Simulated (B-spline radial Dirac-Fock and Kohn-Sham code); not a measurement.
## Dipole and non-dipole photoemission parameters of Am 5f7/2

System: neutral americium, configuration [Rn] 5f7 7s2; threshold 6.29 eV (orbital energy of the model). Method: Dirac-Hartree-Slater photoionisation with a Latter tail; cross sections with all multipoles, angular parameters from the dipole term and its interference with E2. Computed with a radial atomic solver.

```
hν (eV)  σ (kb)       β       γ       δ
   66.8    8420   0.384   0.001   0.009
   67.8       ?       ?       ?       ?
   80.4    6830   0.423   0.000   0.009
   81.8    6630   0.429  -0.001   0.009
    151     610   1.058  -0.057   0.012
    167     290   1.324  -0.104   0.018
    206    36.9   1.732  -0.438   0.088
    300    74.7  -0.423   0.045   0.006
    600    96.8   0.630  -0.015  -0.002
    601    96.6   0.631  -0.015  -0.002
    800    65.1   0.833  -0.031   0.010
    856    58.0   0.872  -0.030   0.013
    863    57.1   0.876  -0.030   0.013
    960    46.8   0.930  -0.024   0.019
 1253.6    26.6   1.031   0.017   0.035
   1320    23.6   1.045   0.029   0.038
   1410    20.1   1.062   0.048   0.042
   1760    11.5   1.099   0.131   0.058
   2180    6.39   1.113   0.241   0.076
   3110    2.22   1.095   0.485   0.113
   3950    1.03   1.058   0.687   0.145
   3970    1.01   1.057   0.691   0.146
   4440   0.693   1.034   0.793   0.164
 5414.7   0.348   0.987   0.981   0.201
   6000   0.241   0.961   1.081   0.223
   6290   0.203   0.948   1.128   0.234
 8047.8  0.0810   0.876   1.371   0.298
  10500  0.0288   0.795   1.626   0.385
  11700  0.0187   0.760   1.726   0.426
  12000  0.0169   0.752   1.748   0.436
```

Q: Give the values at 67.8 eV.

A: σ = 8330 kb, β = 0.386, γ = 0.001, δ = 0.009.
